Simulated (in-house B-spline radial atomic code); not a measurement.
Whole-atom quantities along the 28-electron series, configuration [Ar] 3d10. Breit and QED terms are first order and not part of the total energy; the density at the nucleus is averaged over the nuclear charge. Computed with an all-electron radial atomic-structure program (B-spline basis): Dirac-Hartree-Fock, average of the configuration, finite nuclei.

| ion | Z | E/Z² (Eh) | Σ<r²> (bohr²) | n(0)/Z³ (bohr⁻³) | Lamb diamagnetic shielding (ppm) | repulsion over attraction | Breit energy (eV) | self-energy (eV) | vacuum polarisation (eV) | Dirac less non-relativistic energy (Eh) |
| --- | --- | --- | --- | --- | --- | --- | --- | --- | --- | --- |
| Ir49+ | 77 | -2.7129 | 0.68976 | 3.6116 | 8583.09 | 0.071168 | 498.11 | 440.79 | -83.128 | -1013.79 |
| Pt50+ | 78 | -2.724 | 0.66688 | 3.7587 | 8741.58 | 0.070157 | 520.42 | 463.55 | -88.704 | -1074.74 |
| Au51+ | 79 | ? | ? | ? | ? | ? | ? | ? | ? | ? |
| Hg52+ | 80 | -2.7462 | 0.62421 | 4.0797 | 9065.09 | 0.068191 | 567.24 | 512.14 | -100.92 | -1205.71 |
| Tl53+ | 81 | ? | ? | ? | ? | ? | ? | ? | ? | ? |
| Pb54+ | 82 | ? | ? | ? | ? | ? | ? | ? | ? | ? |
| Bi55+ | 83 | -2.7797 | 0.56703 | 4.6309 | 9568.01 | 0.06537 | 643.3 | 593.33 | -122.24 | -1426.77 |
| Po56+ | 84 | -2.791 | 0.54958 | 4.8264 | 9740.7 | 0.064462 | 670.28 | 622.8 | -130.24 | -1507.51 |
| At57+ | 85 | -2.8023 | 0.53286 | 5.0602 | 9916.33 | 0.063567 | 698.13 | 653.55 | -138.79 | -1592.19 |
| Rn58+ | 86 | -2.8137 | 0.51684 | 5.229 | 10094.2 | 0.06269 | 726.82 | 685.61 | -147.71 | -1680.4 |

Problem. Fill in the row of Au51+.

Solution. E/Z² (Eh): -2.7351; Σ<r²> (bohr²): 0.64505; n(0)/Z³ (bohr⁻³): 3.9175; Lamb diamagnetic shielding (ppm): 8902.23; repulsion over attraction: 0.069165; Breit energy (eV): 543.45; self-energy (eV): 487.33; vacuum polarisation (eV): -94.631; Dirac less non-relativistic energy (Eh): -1138.68.

Problem. Fill in the row of Tl53+.

Solution. E/Z² (Eh): -2.7573; Σ<r²> (bohr²): 0.60429; n(0)/Z³ (bohr⁻³): 4.2561; Lamb diamagnetic shielding (ppm): 9230.29; repulsion over attraction: 0.067234; Breit energy (eV): 591.8; self-energy (eV): 538.06; vacuum polarisation (eV): -107.61; Dirac less non-relativistic energy (Eh): -1276.

Problem. Fill in the row of Pb54+.

Solution. E/Z² (Eh): -2.7685; Σ<r²> (bohr²): 0.58525; n(0)/Z³ (bohr⁻³): 4.4375; Lamb diamagnetic shielding (ppm): 9397.89; repulsion over attraction: 0.066294; Breit energy (eV): 617.14; self-energy (eV): 565.1; vacuum polarisation (eV): -114.7; Dirac less non-relativistic energy (Eh): -1349.63.

Problem. With what power of Z does the column «Σ<r²> (bohr²)» change over this range?

Solution. A fit of the logarithm of its size against log Z from Z = 77 to 86 has slope -2.61. Unscreened non-relativistic hydrogenic orbitals would give -2.

Cost: 20 timed runs behind this took 0.03 to 0.58 s of wall time each (median 0.28 s), on one thread (processor not recorded).
